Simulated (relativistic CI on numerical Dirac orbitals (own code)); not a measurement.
Energy levels of Fr17+

These numbers are calculated, not measured: Dirac-Coulomb-Breit CI, KLI orbitals optimised for each configuration, model QED (radiative potential, 1s self-energy scaled to tabulated hydrogen-like ionisation energies), unscaled Slater integrals (own radial code, finite nucleus).

Configuration list (outside the closed core [Kr] 4d10 4f14): 5s2 5p6 5d2, 5s2 5p6 5d 5f, 5s2 5p5 5d3, 5s2 5p6 5d 6s, 5s2 5p6 5f2, 5s2 5p6 5d 5g, 5s 5p6 5d3, 5s2 5p6 5d 6p, 5s2 5p6 6s2, 5s2 5p5 5d2 5f, 5s2 5p6 5f 6s, 5s2 5p6 6s 6p, 5s2 5p6 5d 6d, 5s2 5p6 5f 6p, 5s2 5p6 5g2, 5s2 5p5 5d2 5g, 5s2 5p6 6p2, 5s 5p6 5d2 5f, 5s2 5p5 5d2 6s, 5s2 5p6 5d 7s, 5s2 5p6 5g 6s, 5s2 5p6 5d 6f, 5s2 5p6 5d 7p, 5s2 5p6 5f 5g, 5s2 5p5 5d2 6p, 5s 5p6 5d2 5g, 5s2 5p6 5g 6p, 5p6 5d4, 5p5 5d5. Double excitations out of closed p, d and f shells are left out; levels of such configurations are missing from the list, as are those of other unlisted configurations, and high levels can miss mixing partners. These lack a partner that the ground configuration has and come out too high: 5s2 5p5 5d2 5f, 5s2 5p5 5d2 5g, 5s 5p6 5d2 5f, 5s2 5p5 5d2 6s, 5s2 5p5 5d2 6p.

The lowest level is 5s2 5p6 5d2 3F_2, with 78 % of that term; Hund's rules for 5s2 5p6 5d2 give 3F with J = 2, in agreement.

| No. | Configuration | Term | J | E (cm⁻¹) | % | Landé g | jj configuration (%) |
| --- | --- | --- | --- | --- | --- | --- | --- |
| 1 | 5s2 5p6 5d2 | 3F | 2 | 0 | 78 | 0.746 | 5d3/2^2 (97) |
| 2 | 5s2 5p6 5d2 | 3P | 0 | 32969 | 79 |  | 5d3/2^2 (94) |
| 3 | 5s2 5p6 5d2 | 3F | 3 | 49253 | 99 | 1.082 | 5d3/2 5d5/2 (99) |
| 4 | 5s2 5p6 5d2 | 3P | 2 | 65578 | 48 | 1.188 | 5d3/2 5d5/2 (97) |
| 5 | 5s2 5p6 5d2 | 1G | 4 | 69153 | 54 | 1.113 | 5d3/2 5d5/2 (92) |
| 6 | 5s2 5p6 5d2 | 3P | 1 | 70504 | 99 | 1.500 | 5d3/2 5d5/2 (99) |
| 7 | 5s2 5p6 5d2 | 3F | 4 | 112926 | 54 | 1.135 | 5d5/2^2 (92) |
| 8 | 5s2 5p6 5d2 | 3P | 2 | 123210 | 49 | 1.229 | 5d5/2^2 (99) |
| 9 | 5s2 5p6 5d2 | 1S | 0 | 166937 | 80 |  | 5d5/2^2 (94) |
| 10 | 5s2 5p5 5d3 | 5F° | 2 | 662768 | 28 | 1.134 | 5p3/2^3 5d3/2^3 (87) |
| 11 | 5s2 5p5 5d3 | 5D° | 1 | 667464 | 40 | 0.987 | 5p3/2^3 5d3/2^3 (80) |
| 12 | 5s2 5p5 5d3 | 5D° | 0 | 675990 | 74 |  | 5p3/2^3 5d3/2^3 (79) |
| 13 | 5s2 5p5 5d3 | 5F° | 3 | 683129 | 26 | 1.104 | 5p3/2^3 5d3/2^3 (70) |
| 14 | 5s2 5p5 5d3 | 5D° | 3 | 699511 | 34 | 1.304 | 5p3/2^3 5d3/2^2 5d5/2 (71) |
| 15 | 5s2 5p5 5d3 | 5S° | 2 | 704733 | 41 | 1.707 | 5p3/2^3 5d3/2^2 5d5/2 (86) |
| 16 | 5s2 5p5 5d3 | 5F° | 4 | 706329 | 38 | 1.250 | 5p3/2^3 5d3/2^2 5d5/2 (84) |
| 17 | 5s2 5p6 5d 6s | 3D | 1 | 714749 | 99 | 0.497 | 5d3/2 6s (99) |
| 18 | 5s2 5p5 5d3 | 3F° | 2 | 715483 | 43 | 1.029 | 5p3/2^3 5d3/2^2 5d5/2 (91) |
| 19 | 5s2 5p6 5d 6s | 3D | 2 | 718400 | 68 | 1.113 | 5d3/2 6s (98) |
| 20 | 5s2 5p5 5d3 | 5D° | 1 | 719841 | 39 | 0.895 | 5p3/2^3 5d3/2^2 5d5/2 (90) |
| 21 | 5s2 5p5 5d3 | 5G° | 5 | 720565 | 33 | 1.221 | 5p3/2^3 5d3/2^2 5d5/2 (80) |
| 22 | 5s2 5p5 5d3 | 3G° | 3 | 724366 | 44 | 0.997 | 5p3/2^3 5d3/2^2 5d5/2 (90) |
| 23 | 5s2 5p5 5d3 | 3F° | 4 | 724560 | 32 | 1.211 | 5p3/2^3 5d3/2^2 5d5/2 (87) |
| 24 | 5s2 5p5 5d3 | 3H° | 6 | 728582 | 45 | 1.170 | 5p3/2^3 5d3/2^2 5d5/2 (90) |
| 25 | 5s2 5p5 5d3 | 3P° | 0 | 730701 | 52 |  | 5p3/2^3 5d3/2^2 5d5/2 (75) |
| 26 | 5s2 5p5 5d3 | 3G° | 4 | 738446 | 28 | 1.129 | 5p3/2^3 5d3/2^2 5d5/2 (82) |
| 27 | 5s2 5p5 5d3 | 3G° | 3 | 742418 | 23 | 1.186 | 5p3/2^3 5d3/2^2 5d5/2 (86) |
| 28 | 5s2 5p5 5d3 | 3S° | 1 | 743480 | 34 | 1.610 | 5p3/2^3 5d3/2^2 5d5/2 (88) |
| 29 | 5s2 5p5 5d3 | 3D° | 2 | 743561 | 28 | 1.209 | 5p3/2^3 5d3/2^2 5d5/2 (86) |
| 30 | 5s2 5p5 5d3 | 3G° | 4 | 756932 | 37 | 1.163 | 5p3/2^3 5d3/2 5d5/2^2 (56) |

Energies count from the lowest computed level; ° marks odd parity. Filled j subshells are mostly left out of the jj labels.

The mean weight of the leading LS term, summed over parents, in these 30 levels is 51 %, and that of the leading jj configuration (from the same eigenvectors) 87 %, so jj coupling describes them better and the LS labels are nominal.

At this charge energies of transitions that change n are usually good to better than 1 %, and those within a shell (Δn = 0) to a few per cent. Terms inside the open d or f shell come out 10 to 20 % too wide with unscaled integrals.

LS names give the leading component of a level, which can be under half, so a name can repeat, a term be missing and a line seem to break the LS rules.

Time and hardware: the run behind this took 6.8 s (wall time) on one thread of Arm Neoverse N1. The host was shared, so the time is rough.
